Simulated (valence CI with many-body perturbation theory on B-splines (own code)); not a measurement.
## Level structure of Md XCVI

Calculated by configuration interaction combined with many-body perturbation theory (CI+MBPT): four valence electrons over a frozen Dirac-Fock core [He], a basis of 9 s, 9 p, 8 d, 6 f, 3 g, 1 h functions for each j, with the one-electron correlation potential Σ1 (screened to all orders), the two-electron term Σ2, the three-electron term Σ3, Breit, model QED; selected single and double excitations, second order for the rest, scaled by the run's own slope (own B-spline code, finite nucleus).

The last digits are not significant, and no measured levels were compared; by estimate large intervals hold to a few tenths of a per cent, small ones and those within an open d or f shell to about a per cent.

Levels 1 to 39 of 39, with energies above the lowest level, (2s^2 2p1/2^2) J=0. "Leading %" is the weight of the configuration and term that name the level; weights of strongly mixed levels are sums over their largest components and can fall short, so below about 35 % the name and the second component can differ from the true leading terms, or belong to a minority configuration. In the jj column 3d3/2^4 stands for four electrons in 3d with j = 3/2.

| No. | Configuration | Term | J | E (eV) | Leading % | g | Second component | Leading jj |
| --- | --- | --- | --- | --- | --- | --- | --- | --- |
| 1 | 2s²2p² | ³P | 0 | 0 | 67 |  | 33 % 2s²2p² ¹S | 2s^2 2p1/2^2 (100 %) |
| 2 | 2s²2p² | ³P | 1 | 6402 | 100 | 1.440 |  | 2s^2 2p1/2 2p3/2 (100 %) |
| 3 | 2s²2p² | ¹D | 2 | 6415 | 66 | 1.090 | 34 % 2s²2p² ³P | 2s^2 2p1/2 2p3/2 (100 %) |
| 4 | 2s2p³ | ³P° | 2 | 6918 | 50 | 1.432 | 23 % 2s2p³ ⁵S° | 2s 2p1/2^2 2p3/2 (100 %) |
| 5 | 2s2p³ | ¹P° | 1 | 7056 | 32 | 1.099 | 29 % 2s2p³ ³D° | 2s 2p1/2^2 2p3/2 (100 %) |
| 6 | 2s²2p² | ³P | 2 | 12892 | 66 | 1.262 | 34 % 2s²2p² ¹D | 2s^2 2p3/2^2 (99 %) |
| 7 | 2s²2p² | ¹S | 0 | 12993 | 67 |  | 33 % 2s²2p² ³P | 2s^2 2p3/2^2 (99 %) |
| 8 | 2s2p³ | ⁵S° | 2 | 13289 | 51 | 1.516 | 46 % 2s2p³ ³D° | 2s 2p1/2 2p3/2^2 (100 %) |
| 9 | 2s2p³ | ³D° | 3 | 13332 | 100 | 1.252 |  | 2s 2p1/2 2p3/2^2 (100 %) |
| 10 | 2s2p³ | ³P° | 0 | 13455 | 100 |  |  | 2s 2p1/2 2p3/2^2 (100 %) |
| 11 | 2s2p³ | ³S° | 1 | 13488 | 54 | 1.279 | 44 % 2s2p³ ³D° | 2s 2p1/2 2p3/2^2 (100 %) |
| 12 | 2s2p³ | ¹D° | 2 | 13489 | 74 | 1.006 | 21 % 2s2p³ ³D° | 2s 2p1/2 2p3/2^2 (100 %) |
| 13 | 2s2p³ | ³P° | 1 | 13497 | 65 | 1.232 | 33 % 2s2p³ ¹P° | 2s 2p1/2 2p3/2^2 (100 %) |
| 14 | 2p⁴ | ³P | 2 | 14035 | 67 | 1.266 | 33 % 2p⁴ ¹D | 2p1/2^2 2p3/2^2 (99 %) |
| 15 | 2p⁴ | ¹S | 0 | 14138 | 66 |  | 34 % 2p⁴ ³P | 2p1/2^2 2p3/2^2 (99 %) |
| 16 | 2s2p³ | ³P° | 2 | 19877 | 50 | 1.413 | 21 % 2s2p³ ⁵S° | 2s 2p3/2^3 (100 %) |
| 17 | 2s2p³ | ¹P° | 1 | 20016 | 34 | 1.112 | 27 % 2s2p³ ³D° | 2s 2p3/2^3 (100 %) |
| 18 | 2p⁴ | ³P | 1 | 20486 | 100 | 1.440 |  | 2p1/2 2p3/2^3 (100 %) |
| 19 | 2p⁴ | ¹D | 2 | 20500 | 67 | 1.086 | 33 % 2p⁴ ³P | 2p1/2 2p3/2^3 (100 %) |
| 20 | 2s²2p3s | ³P° | 0 | 22670 | 100 |  |  | 2s^2 2p1/2 3s (100 %) |
| 21 | 2s²2p3s | ³P° | 1 | 22673 | 67 | 1.259 | 33 % 2s²2p3s ¹P° | 2s^2 2p1/2 3s (100 %) |
| 22 | 2s²2p3p | ³D | 1 | 22812 | 74 | 0.591 | 22 % 2s²2p3p ¹P | 2s^2 2p1/2 3p1/2 (100 %) |
| 23 | 2s²2p3p | ³P | 0 | 22904 | 66 |  | 33 % 2s²2p3p ¹S | 2s^2 2p1/2 3p1/2 (99 %) |
| 24 | 2s2p²3s | ⁵P | 1 | 23157 | 38 | 1.940 | 33 % 2s2p²3s ³S | 2s 2p1/2^2 3s (100 %) |
| 25 | 2s2p²3s | ³P | 0 | 23225 | 66 |  | 32 % 2s2p²3s ¹S | 2s 2p1/2^2 3s (99 %) |
| 26 | 2s2p²3p | ³P° | 1 | 23315 | 33 | 1.272 | 19 % 2s2p²3p ⁵D° | 2s 2p1/2^2 3p1/2 (100 %) |
| 27 | 2s2p²3p | ³P° | 0 | 23320 | 54 |  | 38 % 2s2p²3p ⁵D° | 2s 2p1/2^2 3p1/2 (100 %) |
| 28 | 2s²2p3p | ³D | 2 | 24743 | 51 | 1.118 | 33 % 2s²2p3p ¹D | 2s^2 2p1/2 3p3/2 (100 %) |
| 29 | 2s²2p3p | ³P | 1 | 24745 | 50 | 1.489 | 30 % 2s²2p3p ³S | 2s^2 2p1/2 3p3/2 (100 %) |
| 30 | 2s²2p3d | ³F° | 2 | 24838 | 75 | 0.716 | 20 % 2s²2p3d ¹D° | 2s^2 2p1/2 3d3/2 (100 %) |
| 31 | 2s²2p3d | ³D° | 1 | 24867 | 50 | 0.821 | 33 % 2s²2p3d ¹P° | 2s^2 2p1/2 3d3/2 (100 %) |
| 32 | 2s2p²3p | ³P° | 2 | 25228 | 36 | 1.444 | 16 % 2s2p²3p ⁵P° | 2s 2p1/2^2 3p3/2 (92 %) |
| 33 | 2s2p²3p | ³D° | 1 | 25244 | 29 | 1.148 | 22 % 2s2p²3p ¹P° | 2s 2p1/2^2 3p3/2 (100 %) |
| 34 | 2s²2p3d | ³F° | 3 | 25284 | 45 | 1.070 | 33 % 2s²2p3d ¹F° | 2s^2 2p1/2 3d5/2 (100 %) |
| 35 | 2s²2p3d | ³P° | 2 | 25286 | 44 | 1.289 | 33 % 2s²2p3d ³D° | 2s^2 2p1/2 3d5/2 (92 %) |
| 36 | 2s2p²3d | ³D | 1 | 25329 | 49 | 0.480 | 32 % 2s2p²3d ⁵F | 2s 2p1/2^2 3d3/2 (100 %) |
| 37 | 2s2p²3d | ³D | 2 | 25333 | 30 | 1.062 | 16 % 2s2p²3d ³F | 2s 2p1/2^2 3d3/2 (100 %) |
| 38 | 2s2p²3d | ³D | 3 | 25761 | 40 | 1.297 | 15 % 2s2p²3d ⁵D | 2s 2p1/2^2 3d5/2 (100 %) |
| 39 | 2s2p²3d | ³D | 2 | 25783 | 27 | 1.043 | 23 % 2s2p²3d ³F | 2s 2p1/2^2 3d5/2 (100 %) |

The ionisation energy to 2s²2p ²P°1/2 of the next ion comes out as 39455 eV (NIST: 39500 ± 400 eV (theoretical)). All 39 levels together are meant to be complete up to 25862 eV.

Run time: the calculation behind this needed 19 s on one thread of Arm Neoverse V1. The host was shared, so the time is rough.
